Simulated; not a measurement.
CH₆FGaSi, SMILES `F[CH]([SiH3])[GaH2]`. Total charge 0; spin multiplicity 1.

Cartesian coordinates in Å:
```
F 0.851 -0.312 1.754
C -0.122 -0.104 0.760
Si 0.188 -1.292 -0.676
Ga -0.182 1.806 0.206
H -1.100 -0.359 1.194
H 1.438 -0.923 -1.393
H -0.959 -1.169 -1.616
H 0.304 -2.694 -0.198
H 0.876 2.803 0.782
H -1.293 2.243 -0.813
```

(1) What are the harmonic wavenumbers in cm⁻¹ at PBE0-D4/def2-TZVP (finite differences of forces, unscaled)? (Best estimate.)

(2) Is this a minimum?

(3) Give the ideal-gas thermochemistry at 298.15 K and 1 bar (rigid rotor, harmonic oscillator; point group C1, symmetry number 1).

(4) And at 400, 500, 600, 800 and 1000 K?

(5) Rotational constants (cm⁻¹)?

Results:

(1) The calculation gave: 106, 124, 146, 215, 241, 416, 474, 544, 616, 697, 732, 796, 915, 932, 950, 982, 1028, 1279, 1970, 1992, 2219, 2224, 2232, 3017.

(2) Yes, all 24 modes are real.

(3) Zero-point energy 148.6 kJ/mol; H(298) − E = 170.4 kJ/mol; entropy 355.5 J/(mol·K), of which translation 170.0, rotation 114.9, vibration 70.6; G(298) − E = 64.4 kJ/mol.

(4) 
```
T (K)  H − E (kJ/mol)  S (J/mol/K)  G − E (kJ/mol)
  400           182.9        391.5            26.3
  500           197.0        422.8           -14.5
  600           212.5        451.1           -58.2
  800           246.7        500.2          -153.4
 1000           284.1        541.8          -257.8
```

(5) 0.1789, 0.06321, 0.0493.

Wall-clock times of runs on this molecule (10 atoms): PBE0-D4/def2-TZVP relaxation, 2.8 min; PBE0-D4/def2-TZVP vibrational analysis, 4.1 min. They ran on 2 threads of Arm Neoverse V1. The hosts were shared with other jobs. The program was a development build.
